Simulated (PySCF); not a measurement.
Series: butyltin and kin on the adamantane-like cage (RSn)4O6. Gas-phase values, no solvent. Each species was relaxed from one start; no search for lower structures was made at this level. In the def2 sets, heavy atoms carry core potentials.

The S1 excitation (TDA) from two functionals at the same geometries (PBE0-D3(BJ)/def2-SVP), both in PySCF: PBE-D3(BJ)/def2-SVP and B3LYP-D3(BJ)/def2-SVP. B3LYP has the VWN-RPA correlation part, as in Gaussian. Excitations are Tamm–Dancoff values on a coarser integration grid. The basis has no diffuse functions, so Rydberg states are missing or too high.

| species | PBE-D3(BJ)/def2-SVP (eV) | B3LYP-D3(BJ)/def2-SVP (eV) |
|---|---|---|
| R = H ((HSn)4O6) | 3.98 | 4.87 |
| R = CH3 ((CH3Sn)4O6) | 3.92 | 4.83 |
| R = CH2=CH | 3.88 | 4.79 |

Over these rows, drawn at random from the members with no instability flagged (it was tested for open shells, ions and some series alone), PBE minus B3LYP-D3(BJ): mean -0.90 eV, from -0.91 eV to -0.88 eV.
